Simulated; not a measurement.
Input file:

```yaml
crystal:
  periodic: [false, false, false]
  atoms:
    - { symbol: Ga, position_ang: [0.0, 0.0, 0.0] }
    - { symbol: Cl, position_ang: [0.0, 0.0, 2.59] }
    - { symbol: H, position_ang: [1.3596, 0.0, -0.785] }
    - { symbol: H, position_ang: [-1.3596, 0.0, -0.785] }
    - { symbol: O, position_ang: [0.0874, -1.9815, 0.659] }
    - { symbol: H, position_ang: [-0.4591, -2.5661, 0.0429] }
    - { symbol: H, position_ang: [0.0624, -1.4154, 1.8346] }
basis:
  gaussian: { orbitals: def2-SVP }
hamiltonian:
  xc: hf
relax:
  f_tol: 0.15
  max_steps: 25
  restrain:
    - { distance: [0, 4], at: 2.99, k: 30.0 }
    - { distance: [6, 1], at: 2.57, k: 30.0 }
    - { distance: [0, 1], at: 2.24, k: 30.0 }
    - { distance: [6, 4], at: 1.01, k: 30.0 }
```

Run as:

```bash
$ dft run input.yaml --threads 1 --pin off --max-ram 2048MiB --backend cpu --events-out ev --progress --plain --runs-dir out
```

Hardware: 1 thread of Arm Neoverse V1, with other jobs on the host.

**Question.** Roughly how long does this run take, and how much memory?

**Answer.** 17 s, with a peak of 0.16 GiB, for 8 ionic steps.
